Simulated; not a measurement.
An input meant for the cluster ZrO₂²⁺ (charge 2, singlet; atoms displaced at random, 0.15 Å in each coordinate).

```yaml
crystal:
  periodic: [false, false, false]
  atoms:
    - {symbol: Zr, position_ang: [-0.069499, 0.610184, 0.286207]}
    - {symbol: O, position_ang: [1.245923, -0.858613, 0.417733]}
    - {symbol: O, position_ang: [-1.448832, 0.227071, -0.905423]}
basis:
  gaussian: {orbitals: def2-mTZVPP, fitting: {mean_field: cc-pVTZ-jkfit}}
total_charge: 2
magnetization: {spin_polarized: true, initial_magnetization: 0}
hamiltonian: {xc: {name: revPBE0}, pseudopotentials: {relativity: none}}
scf: {omitted_lower_state_checks: [starts]}
output: {forces: true}
```

```sh
$ dft run in.yaml --threads 4 --pin off --events-out ev --progress --plain --max-ram 3916MiB
```

Task: Predict how the program answers.

Result: The program refused the input.
```
Functional definition: revPBE0
Error: [file] the basis set cc-pVTZ-JKFIT has no functions for Zr
```

Run time: the run behind this (3 atoms in its input) lasted 0.1 s of wall time on 4 threads of Arm Neoverse N1. The host was shared with other jobs. The program was a development build.
